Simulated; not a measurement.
Reactions of `ClC[SiH2][SnH3]`.

Isolated molecules relaxed with PBE0-D4/def2-TZVP; ΔE leaves out vibrations. CCSD(T)/CBS adds triple-zeta CCSD(T) − MP2 to the extrapolated MP2 energy (def2 sets, frozen cores). This one scheme is used for every species. Functionals use def2-TZVPP. Triplets are unrestricted, without spin–orbit coupling. def2 core potentials past Kr. For Sn outer-core shells are correlated without core-valence functions, which leaves a few kJ/mol of doubt a bond. Each species was taken in one conformer, which may not be the lowest. Close contacts that the SMILES don't draw, and that count in the energies: Cl···Al 2.57 Å in `O[Si](F)([AlH2])CCl`.

```tsv
reaction	CCSD(T)/CBS(def2) (kJ/mol)
`ClC[SiH2][SnH3]` + HCl → `ClC[SiH2]Cl` + `[SnH4]`	-67
`ClC[SiH2][SnH3]` → `[SiH3][SnH2][CH2]Cl`	?
`ClC[SiH2][SnH3]` + `BBC` → `BB(C)CCl` + `[SiH3][SnH3]`	-17
`ClC[SiH2][SnH3]` + CH₃OH → `CO[SiH2][SnH3]` + `CCl`	-88
`ClC[SiH2][SnH3]` + `CCN[SiH3]` → `CC[NH][SnH3]` + `[SiH3][SiH2]CCl`	?
`ClC[SiH2][SnH3]` + CH₄ → `CC[SiH2][SnH3]` + HCl	?
`ClC[SiH2][SnH3]` + `O[SiH](F)[AlH2]` → `O[Si](F)([AlH2])CCl` + `[SiH3][SnH3]`	-32
`ClC[SiH2][SnH3]` → `[CH2]` (triplet) + `Cl[SiH2][SnH3]`	313
`ClC[SiH2][SnH3]` → `[CH3][SnH2][SiH2]Cl`	-153
```

(1) Fill in the missing values. (Estimate.)

Largest T1 diagnostic: 0.013, for `[SnH4]`.

Answers

(1) The program gave: `ClC[SiH2][SnH3]` → `[SiH3][SnH2][CH2]Cl`: +11.2 kJ/mol; `ClC[SiH2][SnH3]` + `CCN[SiH3]` → `CC[NH][SnH3]` + `[SiH3][SiH2]CCl`: +82.8 kJ/mol; `ClC[SiH2][SnH3]` + CH₄ → `CC[SiH2][SnH3]` + HCl: -16.8 kJ/mol.

Wall-clock times of runs on species here (2 to 14 atoms): PBE0-D4/def2-TZVPP single point (21 runs), 0.2 to 10 s each on 2 to 4 threads, plus one NVIDIA H100 GPU for one of the runs; PBE0-D4/def2-TZVP vibrational analysis (16 runs), 1.5 s to 5 min each on 2 to 4 threads. They ran on various AMD EPYC, Arm Neoverse and Intel Xeon processors (where recorded). Some hosts and some GPUs were shared, and the program was a development build.
